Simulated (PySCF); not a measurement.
C2HCl2, charge +1, singlet, geometry from GFN2-xTB (a state made from the parent by changing its charge); DF-R2SCAN/def2-TZVPD (PySCF).

Here is a job for PySCF.
```python
from pyscf import gto, scf, dft
import numpy

mol = gto.Mole()
mol.atom = '''
    Cl    2.05318200   -0.56658359    0.15197707
    C     0.51394927   -0.40276810    0.06351596
    C    -0.76708450   -0.36004515   -0.00096763
    Cl   -1.88909716    0.91446797   -0.17821240
    H    -1.27063089   -1.33715491    0.07071073
'''
mol.basis = 'def2-tzvpd'
mol.charge = 1
mol.verbose = 4
mol.cart = True
mol.build()
print('smallest overlap eigenvalue', numpy.linalg.eigvalsh(mol.intor('int1e_ovlp'))[0])

mf = dft.RKS(mol)
mf.xc = 'r2scan'
mf = mf.density_fit(auxbasis='def2-universal-jkfit')
mf.kernel()
mf.analyze()
```

Problem. What does PySCF print? Leave out banner, timings and long lists.

Solution. 
```
PySCF version 2.14.0

[INPUT] verbose = 4
[INPUT] num. atoms = 5
[INPUT] num. electrons = 46
[INPUT] charge = 1
[INPUT] spin (= nelec alpha-beta = 2S) = 0
[INPUT] symmetry False subgroup None
[INPUT] Mole.unit = angstrom
[INPUT] Cartesian GTO integrals (6d 10f)
[INPUT] Symbol           X                Y                Z      unit          X                Y                Z       unit  Magmom
[INPUT]  1 Cl     2.053182000000  -0.566583590000   0.151977070000 AA    3.879951663887  -1.070687811773   0.287195039514 Bohr   0.0
[INPUT]  2 C      0.513949270000  -0.402768100000   0.063515960000 AA    0.971223362220  -0.761121400711   0.120027768939 Bohr   0.0
[INPUT]  3 C     -0.767084500000  -0.360045150000  -0.000967630000 AA   -1.449579619399  -0.680386725978  -0.001828555690 Bohr   0.0
[INPUT]  4 Cl    -1.889097160000   0.914467970000  -0.178212400000 AA   -3.569876255094   1.728094012987  -0.336772628001 Bohr   0.0
[INPUT]  5 H     -1.270630890000  -1.337154910000   0.070710730000 AA   -2.401144387512  -2.526856566017   0.133623913768 Bohr   0.0

nuclear repulsion = 167.081823699156
number of shells = 63
number of NR pGTOs = 285
number of NR cGTOs = 199
basis = def2-tzvpd
ecp = {}
smallest overlap eigenvalue 9.86168066394937e-07

******** <class 'pyscf.df.df_jk.DFRKS'> ********
method = DFRKS
initial guess = minao
damping factor = 0
level_shift factor = 0
DIIS = <class 'pyscf.scf.diis.CDIIS'>
diis_start_cycle = 1
diis_space = 8
diis_damp = 0
SCF conv_tol = 1e-09
SCF conv_tol_grad = None
SCF max_cycles = 50
direct_scf = False
XC library pyscf.dft.libxc version 7.1.2
    S. Lehtola, C. Steigemann, M. J. T. Oliveira, and M. A. L. Marques,  SoftwareX 7, 1–5 (2018)
XC functionals = r2scan
    J. W. Furness, A. D. Kaplan, J. Ning, J. P. Perdew, and J. Sun,  J. Phys. Chem. Lett. 11, 8208–8215 (2020)
    J. W. Furness, A. D. Kaplan, J. Ning, J. P. Perdew, and J. Sun,  J. Phys. Chem. Lett. 11, 9248–9248 (2020)
    J. W. Furness, A. D. Kaplan, J. Ning, J. P. Perdew, and J. Sun,  J. Phys. Chem. Lett. 11, 8208–8215 (2020)
    J. W. Furness, A. D. Kaplan, J. Ning, J. P. Perdew, and J. Sun,  J. Phys. Chem. Lett. 11, 9248–9248 (2020)
radial grids:
    Treutler-Ahlrichs [JCP 102, 346 (1995); DOI:10.1063/1.469408] (M4) radial grids

becke partition: Becke, JCP 88, 2547 (1988); DOI:10.1063/1.454033
pruning grids: <function nwchem_prune>
grids dens level: 3
symmetrized grids: False
atomic radii adjust function: <function treutler_atomic_radii_adjust>
small_rho_cutoff = 0
Set gradient conv threshold to 3.16228e-05
Initial guess from minao.
tot grids = 75808
init E= -997.69826597427

WARN: 1 small eigenvectors of overlap matrix removed because of linear dependency between AOs.

  HOMO = -0.273767121459947  LUMO = -0.181413169750222  gap/eV = 2.51308
cycle= 1 E= -996.702858029531  delta_E= 0.995  |g|= 0.346  |ddm|= 3.86
  HOMO = -0.473542109897325  LUMO = -0.458455823753638  gap/eV = 0.41052
cycle= 2 E= -995.407781028694  delta_E=  1.3  |g|= 1.78  |ddm|= 2.27
  HOMO = -0.487990117143255  LUMO = -0.419211613718602  gap/eV = 1.87156
cycle= 3 E= -996.734977817913  delta_E= -1.33  |g|= 0.184  |ddm|= 2.16
  HOMO = -0.475799359941766  LUMO = -0.412523745481217  gap/eV = 1.72182
cycle= 4 E= -996.73937941569  delta_E= -0.0044  |g|= 0.102  |ddm|= 0.302
  HOMO = -0.470907666198076  LUMO = -0.406085250913911  gap/eV = 1.76391
cycle= 5 E= -996.741010555122  delta_E= -0.00163  |g|= 0.0634  |ddm|= 0.125
  HOMO = -0.4740789657396  LUMO = -0.408551323230199  gap/eV = 1.78310
cycle= 6 E= -996.742141260868  delta_E= -0.00113  |g|= 0.0101  |ddm|= 0.0588
  HOMO = -0.473705975601137  LUMO = -0.40821443749261  gap/eV = 1.78212
cycle= 7 E= -996.742156451732  delta_E= -1.52e-05  |g|= 0.00533  |ddm|= 0.0146
  HOMO = -0.473863173771363  LUMO = -0.408176569581883  gap/eV = 1.78742
cycle= 8 E= -996.74216416979  delta_E= -7.72e-06  |g|= 0.000963  |ddm|= 0.00562
  HOMO = -0.473824416242439  LUMO = -0.408156789218978  gap/eV = 1.78691
cycle= 9 E= -996.742164491892  delta_E= -3.22e-07  |g|= 0.000204  |ddm|= 0.00147
  HOMO = -0.473819045702194  LUMO = -0.408162707376185  gap/eV = 1.78660
cycle= 10 E= -996.742164502802  delta_E= -1.09e-08  |g|= 6.77e-05  |ddm|= 0.000382
  HOMO = -0.473819137251443  LUMO = -0.408164684196194  gap/eV = 1.78655
cycle= 11 E= -996.742164503805  delta_E= -1e-09  |g|= 2.13e-05  |ddm|= 0.000138
  HOMO = -0.473817964775158  LUMO = -0.408161246402081  gap/eV = 1.78661
cycle= 12 E= -996.742164503963  delta_E= -1.57e-10  |g|= 6.92e-06  |ddm|= 3.2e-05
  HOMO = -0.473818802383986  LUMO = -0.408163136513927  gap/eV = 1.78658
Extra cycle  E= -996.742164503902  delta_E= 6.09e-11  |g|= 1.55e-05  |ddm|= 2.41e-05
converged SCF energy = -996.742164503902
**** SCF Summaries ****
Total Energy =                        -996.742164503901904
Nuclear Repulsion Energy =             167.081823699156018
One-electron Energy =                -1693.519809824581898
Two-electron Energy =                  529.695821621523919
Two-electron Coulomb Energy =          596.959775243765193
DFT Exchange-Correlation Energy =      -67.263953622241331
HOMO-LUMO gap [eV] =                     1.786581668390313
**** MO energy ****
MO #1   energy= -101.533565325355  occ= 2
MO #2   energy= -101.431145596429  occ= 2
MO #3   energy= -10.4255071708923  occ= 2
MO #4   energy= -10.3663670749559  occ= 2
MO #5   energy= -9.70544972267088  occ= 2
MO #6   energy= -9.60390325081564  occ= 2
MO #7   energy= -7.4492046293525   occ= 2
MO #8   energy= -7.4436128385059   occ= 2
MO #9   energy= -7.43816385305241  occ= 2
MO #10  energy= -7.35048844606652  occ= 2
MO #11  energy= -7.3385380848542   occ= 2
MO #12  energy= -7.33707761837582  occ= 2
MO #13  energy= -1.1773086331338   occ= 2
MO #14  energy= -1.07745266043132  occ= 2
MO #15  energy= -0.968190086108308 occ= 2
MO #16  energy= -0.79677171556213  occ= 2
MO #17  energy= -0.726641452818988 occ= 2
MO #18  energy= -0.683345693072953 occ= 2
MO #19  energy= -0.653395331826367 occ= 2
MO #20  energy= -0.627140945520288 occ= 2
MO #21  energy= -0.562998388419615 occ= 2
MO #22  energy= -0.502047127591547 occ= 2
MO #23  energy= -0.473818802383986 occ= 2
MO #24  energy= -0.408163136513927 occ= 0
MO #25  energy= -0.276983019067927 occ= 0
MO #26  energy= -0.241067535922028 occ= 0
MO #27  energy= -0.183925466296849 occ= 0
MO #28  energy= -0.147445998948825 occ= 0
MO #29  energy= -0.106534462120579 occ= 0
MO #30  energy= -0.0936638931665977 occ= 0
MO #31  energy= -0.0833845975689447 occ= 0

WARN: Weak orthogonality for localized orbitals 7.462780688938431e-09

 ** Mulliken pop on meta-lowdin orthogonal AOs  **
 ** Mulliken pop  **
 ** Mulliken atomic charges  **
charge of    0Cl =      0.52432
charge of    1C =      0.14840
charge of    2C =     -0.12008
charge of    3Cl =      0.18922
charge of    4H =      0.25813

WARN: System has nonzero charge 1; the dipole moment is origin-dependent.
Location of origin: [0. 0. 0.]

Dipole moment(X, Y, Z, Debye):  2.11885, -2.06854,  0.30170
```
